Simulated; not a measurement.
C₄H₁₂SW⁻, that is WSMe4 with one electron more. Total charge -1; doublet. Geometry PBE0-D4/def2-SVP, that of the neutral singlet; atoms count from 1.

Cartesian coordinates in Å:
```
W 0.6226 0.1878 -0.1688
S 2.5981 0.7844 -0.7052
C -0.6970 1.8652 -0.0166
H -0.3124 2.5724 0.7357
H -1.7150 1.5554 0.2701
H -0.7417 2.3957 -0.9810
C 0.3524 0.1568 1.9535
H -0.6667 -0.1603 2.2279
H 0.5407 1.1591 2.3700
H 1.0784 -0.5355 2.4094
C 0.4741 -1.9325 0.0767
H 1.1678 -2.2672 0.8644
H 0.7646 -2.4358 -0.8593
H -0.5496 -2.2390 0.3461
C -0.5758 -0.2239 -1.8928
H -0.1139 -1.0295 -2.4856
H -0.6283 0.6723 -2.5316
H -1.5982 -0.5254 -1.6129
```

In the def2 sets W takes a core potential; there is no spin–orbit coupling.

Estimate the Mulliken populations from the PBE0/def2-TZVPD orbitals of the program.


```json
{"atom": "W1", "charge (e)": "1.13", "spin (α − β)": "1.21", "d electrons": "3.88"}
{"atom": "S2", "charge (e)": "-0.79", "spin (α − β)": "-0.09", "d electrons": "–"}
{"atom": "C3", "charge (e)": "-1.01", "spin (α − β)": "-0.06", "d electrons": "–"}
{"atom": "H4", "charge (e)": "0.19", "spin (α − β)": "0.02", "d electrons": "–"}
{"atom": "H5", "charge (e)": "0.29", "spin (α − β)": "-0.01", "d electrons": "–"}
{"atom": "H6", "charge (e)": "0.19", "spin (α − β)": "0.02", "d electrons": "–"}
{"atom": "C7", "charge (e)": "-1.01", "spin (α − β)": "-0.06", "d electrons": "–"}
{"atom": "H8", "charge (e)": "0.29", "spin (α − β)": "-0.01", "d electrons": "–"}
{"atom": "H9", "charge (e)": "0.19", "spin (α − β)": "0.02", "d electrons": "–"}
{"atom": "H10", "charge (e)": "0.19", "spin (α − β)": "0.02", "d electrons": "–"}
{"atom": "C11", "charge (e)": "-1.01", "spin (α − β)": "-0.06", "d electrons": "–"}
{"atom": "H12", "charge (e)": "0.19", "spin (α − β)": "0.02", "d electrons": "–"}
{"atom": "H13", "charge (e)": "0.19", "spin (α − β)": "0.02", "d electrons": "–"}
{"atom": "H14", "charge (e)": "0.29", "spin (α − β)": "-0.01", "d electrons": "–"}
{"atom": "C15", "charge (e)": "-1.01", "spin (α − β)": "-0.06", "d electrons": "–"}
{"atom": "H16", "charge (e)": "0.19", "spin (α − β)": "0.02", "d electrons": "–"}
{"atom": "H17", "charge (e)": "0.19", "spin (α − β)": "0.02", "d electrons": "–"}
{"atom": "H18", "charge (e)": "0.29", "spin (α − β)": "-0.01", "d electrons": "–"}
```
Mulliken values depend strongly on the basis. With diffuse functions, as here, like atoms can get unlike values, and bond orders can come out too low or too high.

Where does the spin sit?

Summed by element: W 1.21, S -0.09, C -0.22, H 0.10, of 1 unpaired in all. Largest on single atoms: W1 1.21, S2 -0.09, C3 -0.06.

And the Mayer bond orders between heavy atoms (over 0.3)?

W1–S2 1.60 (2.13 Å); W1–C3 0.74 (2.14 Å); W1–C7 0.74 (2.14 Å); W1–C11 0.74 (2.14 Å); W1–C15 0.74 (2.14 Å).
